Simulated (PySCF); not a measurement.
The multiplicity was assumed; other spin states weren't computed. The geometry has D3h symmetry (within 0.05 Å) and had no frequency check at the DFT level, so a distortion to lower symmetry isn't ruled out.

Excitations are Tamm–Dancoff values on a coarser integration grid. The basis has no diffuse functions, so Rydberg states are missing or too high.

Zn3O3 cluster started as a six-membered ring (charge 0, multiplicity 1)

All values below come from PBE-D3(BJ)/def2-SVP // PBE0-D3(BJ)/def2-SVP (PySCF).

```yaml
HOMO: -5.57 eV
dipole_moment: 0.00 D
LUMO: -3.08 eV
HOMO–LUMO gap: 2.49 eV
S1 excitation (TDA): 2.58 eV
S1 oscillator strength: 0.000
T1 excitation (TDA): 2.39 eV
S1–T1 gap (TDA): 0.18 eV
total_energy: -5561.9135 Ha
cost: around 12 core-minutes (rough)
```

```xyz
6

Zn     1.5353    -0.0009     0.0039
O      1.0008     1.7312     0.0031
Zn    -0.7669     1.3301    -0.0015
O     -1.9996     0.0012    -0.0051
Zn    -0.7684    -1.3292    -0.0023
O      0.9988    -1.7323     0.0020
```
